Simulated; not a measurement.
`[SiH3][SiH]1CC1` + `C[O][Zn][OH]` → `C[O][Zn][O][SiH3]` + `C1C[SiH2]1`  (cleavage of the Si–Si bond)

Gas-phase electronic energies from the program, PBE0-D4/def2-TZVP geometries. CCSD(T)/CBS adds triple-zeta CCSD(T) − MP2 to the extrapolated MP2 energy (def2 sets, frozen cores). Functionals use def2-TZVPP. B3LYP here is the variant with VWN-RPA as its local correlation; programs differ in this. Scalar relativity is left out up to krypton. Each species was taken in one conformer, which may not be the lowest.

| level | ΔE (kJ/mol) | difference from CCSD(T)/CBS |
| --- | --- | --- |
| PBE-D4 | -66.2 | 30.3 |
| r2SCAN-D4 | -88.0 | 8.5 |
| PBE0-D4 | -78.4 | 18.1 |
| B3LYP-D4 | -94.6 | 1.9 |
| ωB97X-V | -96.1 | 0.4 |
| ωB97M-V | -99.5 | -3.0 |
| B2PLYP | -101.6 | -5.1 |
| PBE | -68.3 | 28.2 |
| r2SCAN | -88.7 | 7.8 |
| PBE0 | -80.4 | 16.1 |
| B3LYP | -97.9 | -1.4 |
| HF/def2-TZVPP | -133.5 | -37.0 |
| MP2/def2-TZVPP | -102.2 | -5.7 |
| SCS-MP2/def2-TZVPP | -109.1 | -12.6 |
| CCSD/def2-TZVPP | -103.3 | -6.8 |
| CCSD(T)/def2-TZVPP | -97.9 | -1.4 |
| HF/def2-QZVPP | -135.6 | -39.1 |
| MP2/def2-QZVPP | -102.2 | -5.7 |
| SCS-MP2/def2-QZVPP | -109.0 | -12.5 |
| HF/CBS(def2) | -135.9 | -39.4 |
| MP2/CBS(def2) | -100.9 | -4.4 |
| CCSD/CBS(def2) | -102.0 | -5.5 |
| CCSD(T)/CBS | -96.5 | 0 |

Largest T1 diagnostic among the species: 0.017.

The D4 term adds +3.3 kJ/mol with B3LYP and +2.0 kJ/mol with PBE0; it sums over pairs of atoms, weighted by their polarisabilities, and B3LYP, whose exchange is more repulsive, gets the larger term. From PBE to PBE0 (25 % exact exchange), in def2-TZVPP and without D4, ΔE moves by −12.1 kJ/mol. In def2-TZVPP, CCSD(T) changes the Hartree–Fock value by +35.7 kJ/mol (the triples alone add +5.5 kJ/mol) and MP2 by +31.3 kJ/mol.

Wall times of runs on species here (8 to 12 atoms): PBE0-D4/def2-TZVPP single point (4 runs), 2.1 to 4.7 s each on 2 to 4 threads, plus one NVIDIA H100 GPU for one of the runs; CCSD(T)/def2-TZVPP single point (2 runs), 25 s to 2.5 min each on 2 to 4 threads. They ran on various AMD EPYC, Arm Neoverse and Intel Xeon processors. The hosts and some GPUs were shared, and the program was a development build.
